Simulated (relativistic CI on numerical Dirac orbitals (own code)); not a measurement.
## Slater and spin-orbit integrals, Rf LX

These numbers are calculated, not measured: Dirac-Coulomb-Breit CI, separate exchange-only KLI orbitals for each configuration, model QED (radiative potential, 1s self-energy scaled to tabulated hydrogen-like ionisation energies), unscaled Slater integrals (own radial code, finite nucleus).

Slater integrals F^k, G^k are unscaled and averaged over j, outside the closed core [Ar] 3d10; ζ comes from projecting the Hamiltonian with its Breit term on Σ l·s of the shell.

- 4s2.4p6.4d9: ζ(4d) = 333360 cm⁻¹; <r>(4d) = 0.2652, <r^2>(4d) = 0.08066 (bohr units).
- 4s2.4p6.4d8.4f: F^2(4d,4d) = 374320, F^4(4d,4d) = 254800, ζ(4d) = 333080, F^2(4d,4f) = 379120, F^4(4d,4f) = 245350, G^1(4d,4f) = 366590, G^3(4d,4f) = 259180, G^5(4d,4f) = 192400, ζ(4f) = 73209 cm⁻¹; <r>(4d) = 0.2654, <r^2>(4d) = 0.08075, <r>(4f) = 0.2432, <r^2>(4f) = 0.06679 (bohr units).
- 4s2.4p5.4d10: ζ(4p) = 3.0146e+06 cm⁻¹; <r>(4p) = 0.2624, <r^2>(4p) = 0.0785 (bohr units).

Give the Racah parameters of the d shell in 4s2.4p6.4d8.4f.

B = F²/49 − 5F⁴/441 = 4750 cm⁻¹ and C = 35F⁴/441 = 20222 cm⁻¹.

Averages of the first 10 configurations, taken without configuration mixing, which lowers the lowest level and can move excited configurations by several eV; other configurations of the list can lie among them:

```
    Configuration  Parity  States  Average energy above the lowest level (eV)
      4s2.4p6.4d9    even      10                                        43.5
   4s2.4p6.4d8.4f     odd     630                                       453.0
     4s2.4p5.4d10     odd       6                                       612.8
   4s2.4p5.4d9.4f    even     840                                      1018.5
      4s.4p6.4d10    even       2                                      1197.2
    4s.4p6.4d9.4f     odd     280                                      1603.1
   4s2.4p6.4d8.5s    even      90                                      1158.6
4s2.4p6.4d7.4f.5s     odd    3360                                      1567.2
   4s2.4p6.4d8.5p     odd     270                                      1413.0
   4s2.4p6.4d8.5d    even     450                                      1663.4
```

Run time: the calculation behind this took 0.57 s (wall time) on one thread of Intel Xeon 6975P-C (Granite Rapids). The host was shared with other jobs.
